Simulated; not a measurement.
The chlorine ion Cl3+, configuration [Ne] 3s2 3p2. Calculated with a radial shooting solver on a logarithmic mesh with Libxc functionals: scalar-relativistic Kohn-Sham, LDA (Slater exchange, Perdew-Wang correlation), spin-unpolarised, spherical densities, finite nucleus; Fermi nuclear charge, rms radius 3.3654 fm.

Local quantities along the radius. ELF = 1/(1 + alpha^2) is the electron localisation function; alpha = (tau - tau_W)/tau_unif compares the Pauli kinetic energy density with that of the uniform gas. tau is taken from the large components.

```
   r/bohr * ELF (the largest magnitude, 1, reaches the edge; | marks zero)
 0.003821 |                                                      *
 0.004976 |                                                      *
 0.006428 |                                                      *
  0.00837 |                                                      *
  0.01081 |                                                      *
  0.01397 |                                                      *
  0.01819 |                                                      *
  0.02349 |                                                      *
  0.03035 |                                                      *
  0.03951 |                                                      *
  0.05104 |                                                     *
  0.06646 |                                                    *
  0.08585 |                                             *
   0.1109 |                          *
   0.1444 |            *
   0.1865 |                *
    0.241 |                                 *
   0.3138 |                                            *
   0.4053 |                                              *
   0.5278 |                                        *
   0.6817 |            *
   0.8806 |     *
    1.147 |                               *
    1.481 |                                              *
    1.929 |                                          *
    2.491 |                       *
    3.218 |  *
    4.191 *
    5.413 *
```

On this mesh the ELF has minima near r = 0.14, 0.88 bohr, which separate the shells, and maxima near 0.41 (0.86), 1.5 (0.86).

Self-consistent cycle (total energy in hartree, residual of the potential): 1: -455.622011, 5e+00; 2: -456.659149, 3e+00; 3: -457.252698, 1e-01; 4: -457.253777, 8e-02; 5: -457.254136, 2e-02; 6: -457.254181, 4e-04; 7: -457.254181, 4e-04; 8: -457.254180, 5e-07; 9: -457.254180, 2e-07; 10: -457.254180, 1e-07; 11: -457.254180, 2e-07; 12: -457.254180, 2e-09.

The run behind this took 0.08 s of wall time on one thread of Arm Neoverse N1. The host was shared with other jobs, which can slow a run.
